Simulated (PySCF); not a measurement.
From one molecule to another.

First species: C4H7NO2Si.
SMILES: `O=C(O)C#CCN[SiH3]`

Second species: C4H7NO2Si.
Atom-mapped SMILES: `[H]/[N:8]=[C:7]1\[C:2](=[CH2:1])[O:3][SiH2:4][O:5][CH2:6]1` (hydrogens: H9, H10 on C1; H11, H12 on Si4; H13, H14 on C6; H15 on N8)

Structure used (GFN2-xTB), in Å, numbered top down from 1:
```
atom  x, y, z in Å
C1     2.114   -0.753   -0.263
C2     0.821   -0.453   -0.119
O3    -0.106   -1.423   -0.305
Si4   -1.697   -1.306    0.068
O5    -2.000    0.278    0.294
C6    -1.080    1.250   -0.126
C7     0.357    0.918    0.190
N8     1.060    1.852    0.669
H9     2.419   -1.755   -0.504
H10    2.884   -0.010   -0.169
H11   -1.973   -1.937    1.346
H12   -2.336   -1.847   -1.121
H13   -1.161    1.395   -1.213
H14   -1.336    2.190    0.369
H15    2.029    1.610    0.864
```

Levels: CAM-B3LYP/def2-SVPD for dipole moment, HOMO energy, LUMO energy, HOMO–LUMO gap, static isotropic polarisability and electronic spatial extent ⟨r²⟩ about the centre of nuclear charge; TDDFT CAM-B3LYP/def2-SVPD for lowest singlet excitation; TDA CAM-B3LYP/def2-SVPD for lowest triplet excitation (Tamm–Dancoff); GFN2-xTB for rotational constant A and rotational constant C. Geometries: GFN2-xTB. All species are isolated and taken at one optimised geometry, non-relativistic unless stated. Electronic properties by PySCF.

The conformers computed, where there is a choice (atom-mapped SMILES and torsion angles):
- `[O:1]=[C:2]([OH:3])[C:4]#[C:5][CH2:6][NH:7][SiH3:8]`: C5–C6–N7–Si8 -148°, H–O3–C2–O1 0°

| property | column X | column Y |
| --- | --- | --- |
| dipole moment | 2.23 D | 1.51 D |
| HOMO energy | -8.66 eV | -8.48 eV |
| LUMO energy | -0.23 eV | -0.48 eV |
| HOMO–LUMO gap | 8.43 eV | 8.00 eV |
| lowest singlet excitation | 4.97 eV | 4.57 eV |
| lowest triplet excitation (Tamm–Dancoff) | 4.52 eV | 3.14 eV |
| static isotropic polarisability | 91.4 au | 82.1 au |
| electronic spatial extent ⟨r²⟩ about the centre of nuclear charge | 2166 bohr² | 1042 bohr² |
| rotational constant A | 6.089 GHz | 2.812 GHz |
| rotational constant C | 0.483 GHz | 1.131 GHz |

**Question.** Which column belongs to which species?

**Answer.** Column X is the first species and column Y the second. The first has 15 atoms and 68 electrons, the second 15 and 68.

**Question.** How does each property change from the first species to the second?

**Answer.** dipole moment -0.72 D; HOMO energy +0.18 eV; LUMO energy -0.25 eV; HOMO–LUMO gap -0.43 eV; lowest singlet excitation -0.40 eV; lowest triplet excitation (Tamm–Dancoff) -1.38 eV; static isotropic polarisability -9.3 au; electronic spatial extent ⟨r²⟩ about the centre of nuclear charge -1124 bohr²; rotational constant A -3.277 GHz; rotational constant C +0.648 GHz.

On the first: The dipole matches unit charges of opposite sign 0.47 Å apart (1 e·Å = 4.8032 D). The 8 singlets span 4.97 to 7.31 eV, and their oscillator strengths add up to 0.17.

On the second: A dipole of 1.51 D is allowed in C1, and pure rotational transitions are dipole-allowed. The vertical singlet–triplet gap S1 − T1 is 1.43 eV (TDDFT singlet less Tamm–Dancoff triplet; S1: HOMO−1→LUMO, weight 0.87; T1: HOMO→LUMO, weight 0.88).

Of two timed runs behind this (TDDFT CAM-B3LYP/def2-SVPD; inputs of 15 atoms), the shorter took 70 s of wall time and the longer 1.7 min, on one thread of Arm Neoverse N1 or Arm Neoverse V1. The hosts were shared, so the times are rough.
